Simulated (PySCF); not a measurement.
The group X on CF3-X is varied. All species are isolated molecules in the gas phase. Strings in code marks are SMILES.

The four lowest singlet excitations (Tamm–Dancoff). The numbers are results of PySCF 2.14.0 with PBE-D3(BJ)/def2-TZVP // B3LYP-D3(BJ)/def2-TZVP, not measurements. Excitations are Tamm–Dancoff values on a coarser integration grid. The basis has no diffuse functions, so Rydberg states are missing or too high.

```
state  energy (eV)  wavelength (nm)  oscillator strength
-----  -----------  ---------------  -------------------
S1            4.85              256                0.000
S2            6.21              200                0.009
S3            7.64              162                0.036
S4            8.07              154                0.005
```

### Question
Name which member gives these states.
A. `CC(F)(F)F`
B. `FC(F)(F)Br`
C. `F[C](F)(F)[GeH3]`
D. `FC(F)(F)[SeH]`

### Answer
D, `FC(F)(F)[SeH]`
